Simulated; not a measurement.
## Si29H36 with surface Si-H replaced by Si-NH2: computed trends

7 gas-phase species were relaxed and their properties computed with PBE0-D3(BJ)/def2-SVP // PBE-D3(BJ)/def2-SVP. The level after // gave the geometry.

Orbital energies are measured against the vacuum level. The ionisation energy is E(N − 1) − E(N) at the parent's geometry.

A: Si29H36 nanodot (65 atoms, charge 0, multiplicity 1)
B: Si29H35(NH2)1 nanodot, groups spread as far apart as possible (67 atoms, charge 0, multiplicity 1)
C: Si29H34(NH2)2 nanodot, groups spread as far apart as possible (69 atoms, charge 0, multiplicity 1)
D: Si29H32(NH2)4 nanodot, groups spread as far apart as possible (73 atoms, charge 0, multiplicity 1)
E: Si29H30(NH2)6 nanodot, groups spread as far apart as possible (77 atoms, charge 0, multiplicity 1)
F: Si29H27(NH2)9 nanodot, groups spread as far apart as possible (83 atoms, charge 0, multiplicity 1)
G: Si29H24(NH2)12 nanodot, groups spread as far apart as possible (89 atoms, charge 0, multiplicity 1)

```
species  HOMO (eV)  LUMO (eV)  HOMO–LUMO gap (eV)  vertical ionisation energy (Delta-SCF) (eV)
-------  ---------  ---------  ------------------  -------------------------------------------
A            -7.17      -1.82                5.35                                         8.06
B            -6.75      -1.77                4.98                                         7.76
C            -6.62      -1.75                4.87                                            –
D            -6.54      -1.66                4.88                                         7.44
E            -6.24      -1.62                4.62                                            –
F            -6.06      -1.58                4.48                                         7.03
G            -5.97      -1.60                4.36                                         6.85
```

The HOMO runs from -7.17 eV (A) to -5.97 eV (G), a spread of 1.20 eV. The LUMO runs from -1.82 eV (A) to -1.58 eV (F), a spread of 0.24 eV. The HOMO–LUMO gap runs from 4.36 eV (G) to 5.35 eV (A), a spread of 0.99 eV. The vertical ionisation energy (Delta-SCF) runs from 6.85 eV (G) to 8.06 eV (A), a spread of 1.21 eV. The vertical ionisation energy (Delta-SCF) plus ε(HOMO) averages 0.93 eV, a measure of how far orbital energies of this functional are from removal energies.

PBE-D3(BJ)/def2-SVP minus the first level at the same geometries, species by species (eV):

| species | HOMO–LUMO gap | vertical ionisation energy (Delta-SCF) |
|---|---|---|
| A | -1.57 | -0.51 |
| B | -1.72 | -0.49 |
| C | -1.70 | – |
| D | -1.69 | -0.67 |
| E | -1.73 | – |
| F | -1.72 | -0.66 |
| G | -1.71 | -0.73 |

The mean shift of the HOMO–LUMO gap is -1.69 eV. The mean shift of the vertical ionisation energy (Delta-SCF) is -0.61 eV. Orbital gaps move far more with the share of exact exchange than differences of total energies do.

Derived quantity: redistribution energy (mixed species minus the weighted end members), in kcal/mol. Level 1: PBE0-D3(BJ)/def2-SVP // PBE-D3(BJ)/def2-SVP. Level 2: PBE-D3(BJ)/def2-SVP.

| case | level 1 | level 2 |
|---|---|---|
| 1 of 12 monohydride sites: Si29H35(NH2)1 nanodot, groups spread as far apart as possible | 2.4 | 2.9 |
| 9 of 12 monohydride sites: Si29H27(NH2)9 nanodot, groups spread as far apart as possible | 3.6 | 4.2 |
| 2 of 12 monohydride sites: Si29H34(NH2)2 nanodot, groups spread as far apart as possible | 5.0 | 5.7 |
| 4 of 12 monohydride sites: Si29H32(NH2)4 nanodot, groups spread as far apart as possible | 10.2 | 11.5 |
| 6 of 12 monohydride sites: Si29H30(NH2)6 nanodot, groups spread as far apart as possible | 11.0 | 12.1 |

At level 1 the values run from 2.4 to 11.0 kcal/mol. Level 2 differs from level 1 by 0.8 kcal/mol on average, and both put the cases in the same order.

Limits: lone species in the gas phase, one start for each with no search for lower structures at the DFT level, no frequency check at the DFT level, no zero-point, thermal or spin–orbit terms unless named.

Codes: unnamed code.
